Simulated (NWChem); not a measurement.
```tsv
	SMILES	formula	geometry optimised at
A	B(P)(O)C	CH6BOP	PBE0/def2-SVP
B	[SiH3][SbH][SiH3]	Si2SbH7	PBE-D3(BJ)/def2-SVP
C	CN[SiH2]Cl	CH6ClNSi	PBE0/def2-SVP
D	[OH][Ga]([Cl])[Br]	GaHOBrCl	PBE-D3(BJ)/def2-SVP
```

**Question.** Rank by dipole moment, lowest first, as NWChem gives it at LC-BLYP (range parameter 0.33 per bohr)/def2-SVP; def2 core potentials past Kr. Flexible species stand in one conformer each, which need not be the lowest.

**Answer.** B (0.04 D), D (1.37 D), C (2.23 D), A (2.63 D)
